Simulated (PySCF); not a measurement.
**Dipole polarisabilities along group 16, charge +1**

Calculated with PySCF 2.14 for the ground configurations, without spin-orbit coupling: coupled response for Hartree-Fock and DFT. Mean α in bohr³, C₆ of like pairs in atomic units.

| species | α UHF | α PBE | α PBE0 | C₆ UHF | C₆ PBE | C₆ PBE0 |
| --- | --- | --- | --- | --- | --- | --- |
| O⁺ [He] 2s2 2p3 (aug-cc-pV5Z, non-relativistic) | 2.633 | 2.686 | 2.637 | 4.963 | 5.294 | 5.136 |
| S⁺ [Ne] 3s2 3p3 (aug-cc-pV(5+d)Z, non-relativistic) | 10.91 | 11.01 | 10.88 | 53.61 | 54.29 | 53.47 |
| Se⁺ [Ar] 3d10 4s2 4p3 (aug-cc-pV5Z-PP with ECP10MDF, ECP) | 14.13 | 14.49 | n/a | 86.86 | 89.35 | n/a |
| Po⁺ [Xe] 4f14 5d10 6s2 6p3 (aug-cc-pV5Z-PP with ECP60MDF, ECP) | n/a | n/a | 25.44 | n/a | n/a | 245.4 |

Q: Fill in the row of Te⁺ [Kr] 4d10 5s2 5p3 (aug-cc-pV5Z-PP with ECP28MDF, ECP).

A: α UHF 22.36; α PBE 22.53; α PBE0 22.20; C₆ UHF 188.5; C₆ PBE 189.3; C₆ PBE0 186.2.

The values depend on the diffuse functions of the basis.

Time and hardware: 3 of the runs behind this (PySCF) took 7.3 to 36 s of wall time each, on 2 threads of Arm Neoverse V1. The hosts were shared with other jobs. Work shared with other runs, such as the integrals, isn't counted.
